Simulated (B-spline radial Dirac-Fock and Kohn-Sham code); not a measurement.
# Kohn-Sham estimates against Dirac-Fock for the levels of Cm³⁺

System: curium as Cm³⁺, configuration 1s2 2s2 2p6 3s2 3p6 3d10 4s2 4p6 4d10 4f14 5s2 5p6 5d10 5f6 6s2 6p6 6d1 (not the ground configuration).

The density-functional columns are spherical, spin-unpolarised Dirac-Kohn-Sham results without Breit or QED terms: −ε is minus the orbital energy of the initial state and ΔSCF the difference of two total energies. The reference in the last column comes from Dirac-Fock ΔSCF + Breit + QED. All numbers are from a radial finite-basis atomic code, in eV; a selection of levels is shown. For the 1s level of heavy atoms much of the gap between ΔSCF and the reference is the Breit and QED part, -855.9 eV here; for other levels the error of the functional can be larger.

```
level    LDA −ε  LDA ΔSCF  Dirac-Fock
    K  128298.7  129126.5    128270.0
   L1   24386.6   24547.3     24572.6
   L2   23588.4   23800.7     23692.8
   L3   18854.4   19014.2     19010.5
   M1    6264.9    6313.9      6386.6
   M2    5892.9    5946.4      5987.9
   M3    4790.2    4835.1      4888.0
   M4    4195.7    4250.3      4268.1
   M5    3977.3    4029.1      4053.1
   N1    1659.4    1681.3      1732.6
   N2    1488.2    1510.3      1550.0
   N3    1194.2    1214.0      1254.5
   N4     920.4     940.5       965.3
   N5     867.1     886.6       911.8
   N6     506.3     526.8       529.3
   N7     491.9     512.1       515.3
   O1     401.4     412.9       430.2
   O2     332.3     343.5       355.0
   O3     258.4     268.8       282.3
   O4     156.4     166.1       169.1
   O5     145.4     154.9       158.1
 O6,7     34.88     42.62       39.69
   P1     83.43     90.57       92.84
   P2     62.37     69.10       67.86
   P3     49.51     55.63       54.53
 P4,5     24.89     29.61       28.35
```

Values without a named source are computed, but for edge energies of neutral atoms, which are taken from tables.
